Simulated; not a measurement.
Total energies of CH6AlBO (`OB[CH2][AlH2]`).

```xyz
10

O    -1.646   -1.072   -0.563
B    -0.611   -0.924    0.316
C    -0.138    0.492    0.688
Al    1.250    1.062   -0.573
H    -1.850   -1.991   -0.748
H    -0.060   -1.913    0.733
H     0.350    0.504    1.669
H    -0.933    1.241    0.637
H     0.971    2.256   -1.581
H     2.668    0.344   -0.577
```

The species carries charge 0 and has multiplicity 1. The geometry is a stationary point of PBE0-D4/def2-TZVP. It is one conformer, not always the lowest. Basis def2-TZVPP.

RPA on PBE orbitals: Hartree–Fock energy of these orbitals -382.89495 Eh, correlation -1.02560 Eh (frozen core).

```
             functional  energy without D4 (Eh)  D4 term (kJ/mol)
            LDA (SPW92)              -382.03900                 –
                    PBE              -383.99850             -15.6
                 revPBE              -384.22407             -48.1
                   BLYP              -384.27464             -34.4
                 r2SCAN              -384.21545              -3.8
                 B97M-V              -384.26352                 –
                   PBE0              -384.03951             -13.2
                  B3LYP              -384.36226             -25.2
                r2SCANh              -384.20754              -4.1
                r2SCAN0              -384.19650              -4.5
HSE06 (plane-wave form)              -384.02531             -12.3
                  BHLYP              -384.25398             -19.3
              CAM-B3LYP              -384.26647             -13.4
                LC-ωPBE              -384.15290                 –
                ωB97X-V              -384.24286                 –
                ωB97M-V              -384.24249                 –
                 B2PLYP              -384.09356                 –
               PBE-QIDH              -383.93306                 –
```

B3LYP takes the VWN-RPA correlation (the form of Gaussian; ORCA's B3LYP/G). HSE06 is the plane-wave form, built on full-range PBE exchange. The double hybrids freeze the cores in their second-order part.

LC-ωPBE has ω = 0.4 bohr⁻¹.

Wall times of runs on this molecule (10 atoms): LC-wPBE/def2-TZVPP single point, 3.6 s; PBE0-D4/def2-TZVPP single point, 3.6 s; wB97X-V/def2-TZVPP single point, 11 s; wB97M-V/def2-TZVPP single point, 15 s; PBE0-D4/def2-TZVP relaxation, 91 s; PBE0-D4/def2-TZVP vibrational analysis, 2.6 min. They ran on 2 threads of Arm Neoverse V1. The hosts were shared with other jobs. The program was a development build.
